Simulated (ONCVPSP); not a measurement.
**How hard is this Es (Z = 99) ONCV potential?**

| Item | Value |
| --- | --- |
| Element | Es |
| Generator | ONCVPSP 4.0.1 |
| Type | optimised norm-conserving Vanderbilt (ONCV) |
| Functional | LDA (Perdew-Wang 92) |
| Relativity | non-relativistic |
| Frozen core | [Xe] 4f14 5d10 |
| Valence charge | 21 |
| Reference configuration | 5f10 6s2 6p6 (charge +3) |
| Partial waves | 6s: rc 1.80 bohr, ncon 4, nbas 7, qcut 3.3 1/bohr, 2 projectors, debl 3.1 Ha; 6p: rc 2.00 bohr, ncon 3, nbas 6, qcut 7.1 1/bohr, 1 projector; d scattering state at 0.36 Ha: rc 2.10 bohr, ncon 3, nbas 6, qcut 5 1/bohr, 3 projectors, debl 2.3 Ha; 5f: rc 1.15 bohr, ncon 4, nbas 8, qcut 17.9 1/bohr, 2 projectors, debl 1.2 Ha |
| Local potential | polynomial inside 1.00 bohr (lpopt 4, dvloc0 0 Ha) |
| Core correction | Teter function, fcfact 2.75, rcfact 1.6 |

In the d channel the program set the typed energies aside and used 0.050, 2.350, 4.650 Ha. In the f channel the program set the typed energies aside and used -1.551, 0.250 Ha.

Problem. For each optimised wave give the share of its norm inside rc, the residual kinetic energy above qcut (Ha) and the cutoffs (Ha) for errors of 10, 1, 0.1 and 0.01 mHa per electron.

Solution.

```tsv
wave	norm inside rc	residual KE	10 mHa	1 mHa	0.1 mHa	0.01 mHa
6s	0.763	5.5e-02	25.0	36.2	43.4	67.7
s projector 2	0.032	3.0e-02	7.5	22.5	41.4	47.9
6p	0.755	1.2e-06	12.5	16.6	19.7	22.4
d projector 1	0.069	1.4e-05	4.7	6.4	7.9	15.3
d projector 2	0.058	1.9e-04	6.7	8.0	14.8	37.3
d projector 3	0.061	2.2e-03	9.3	13.6	24.6	44.0
5f	0.693	2.7e-08	78.3	96.2	111.7	124.3
f projector 2	0.024	6.6e-10	53.7	75.9	95.1	111.9
```

The occupied waves need 96 Ha and 112 Ha for 1 and 0.1 mHa. Note: ghosts flagged at negative energy: s at -148.1 eV, p at -120.1 eV; GHOST(+) flagged for d at 234.9 eV. A true bound ghost makes a file unfit for plane-wave use.

The ONCVPSP run behind this took 7.3 s (wall time) on one thread (processor not recorded).
